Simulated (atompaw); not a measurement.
## Cm (Z = 96): PAW (atompaw) pseudisation with PBE, non-relativistic reference atom.

curium (Cm), PAW, made with atompaw 4.2.0.5 (PBE, non-relativistic). Core [Xe] 4f14 5d10, reference 5f7 6s2 6p6 6d1 7s2 7p0. Waves: 6s (bound): rc 2.25 bohr; 7s (bound): rc 2.80 bohr; 6p (bound): rc 1.95 bohr; 7p (bound, empty): rc 3.00 bohr; 6d (bound): rc 3.00 bohr; 6d channel at 0.15 Ry: rc 3.00 bohr; 5f (bound): rc 1.55 bohr; 5f channel at 0.45 Ry: rc 1.55 bohr. Local part: troulliermartins scheme with l = 4 at 0 Ry, radius 2.40 bohr. Core correction: smooth core density matched at 1.75 bohr. Augmentation charge: sinc compensation charge, radius 2.40 bohr; PAW radius 3.00 bohr; waves and projectors: custom polynom gramschmidtortho.

All-electron outer shells of the reference configuration (PBE, non-relativistic, ld1.x):

```json
{"shell": "5p", "level (eV)": "-223.49", "outermost node (bohr)": "0.40", "outermost maximum (bohr)": "0.69"}
{"shell": "5d", "level (eV)": "-126.60", "outermost node (bohr)": "0.40", "outermost maximum (bohr)": "0.73"}
{"shell": "6s", "level (eV)": "-39.55", "outermost node (bohr)": "0.83", "outermost maximum (bohr)": "1.43"}
{"shell": "6p", "level (eV)": "-24.28", "outermost node (bohr)": "0.86", "outermost maximum (bohr)": "1.57"}
{"shell": "5f", "level (eV)": "-14.85", "outermost node (bohr)": "0.39", "outermost maximum (bohr)": "0.87"}
{"shell": "6d", "level (eV)": "-3.66", "outermost node (bohr)": "0.98", "outermost maximum (bohr)": "2.11"}
{"shell": "7s", "level (eV)": "-3.56", "outermost node (bohr)": "1.89", "outermost maximum (bohr)": "3.90"}
{"shell": "7p", "level (eV)": "-1.43", "outermost node (bohr)": "2.17", "outermost maximum (bohr)": "4.88"}
```

Does the generator finish with these settings?

Yes, a potential is produced.

Estimate the cutoffs (Ry, on a coarse ladder) from which the occupation-weighted sum of valence levels, in a spherical-Bessel basis at the reference potential, stays within 10 and 1 mRy of its value at 400 Ry.

80 Ry and 140 Ry.

Does the potential have ghost states?

No extra level below or beside the all-electron valence levels (s, p, d, f tested).

Is the overlap operator S = 1 + Σ q|β⟩⟨β| positive definite (Bessel basis up to 400 Ry)?

Yes: its lowest eigenvalue is 0.53 (s channel).

Which valence shell sets the plane-wave cutoff?

5f: its level needs 90 Ry to come within 1 mRy, against 18 Ry for 6p.

Timing: the atompaw run behind this took 0.97 s of wall time on one thread (processor not recorded).
